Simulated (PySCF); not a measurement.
All values below come from PBE-D3(BJ)/def2-TZVP // B3LYP-D3(BJ)/def2-TZVP (PySCF). Gas-phase values, no solvent. One relaxed conformer stands for a flexible species; it need not be the lowest. Excitations are Tamm–Dancoff values on a coarser integration grid. The basis has no diffuse functions, so Rydberg states are missing or too high.

Reference species (SMILES): `CC(=O)C=O` (O–C–C–O torsion 180°) (neutral, multiplicity 1).

```
Property               Result
-------------------  --------
T1 excitation (TDA)   1.73 eV
LUMO                 -3.85 eV
HOMO                 -5.90 eV
```

Changed species: `[C-]#[N+]C(=O)C` (X = isocyano; the reference has X = formyl).

Question: Give the shifts of the T1 excitation (TDA), LUMO and HOMO.

Answer: the T1 excitation (TDA) goes up by 1.86 eV, to 3.59 eV; the LUMO increases by 0.63 eV, to -3.22 eV; the HOMO decreases by 1.27 eV, to -7.17 eV.
